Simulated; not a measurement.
Trial structure: Iminoborane (intended: SMILES B=N), all coordinates scaled by 0.88.

```xyz
4

B      0.5116     0.0013     0.0224
N     -0.5792    -0.0132    -0.0029
H      1.5140     0.0163     0.0494
H     -1.4464    -0.0044    -0.0689
```
Charge 0, spin multiplicity 1.

Method: frozen-core CCSD(T)/def2-TZVP, restricted.

After 5 energy evaluations the energy has fallen by 223.0 kJ/mol and the intended bonds are there. The end point (C∞v): minimum.

Final geometry:
```xyz
4

B      0.5762     0.0046     0.0219
N     -0.6653    -0.0057    -0.0242
H      1.7479     0.0140     0.0654
H     -1.6589    -0.0129    -0.0630
```

Bonds are judged by distance (1.2 times the sum of covalent radii, 1.32 for bridging hydrogen, 1.5 where pieces are held stiffly; atoms across a flat four-ring of two O, N, S or halogen bridges, and doubly bridged s-block atoms, are not joined).
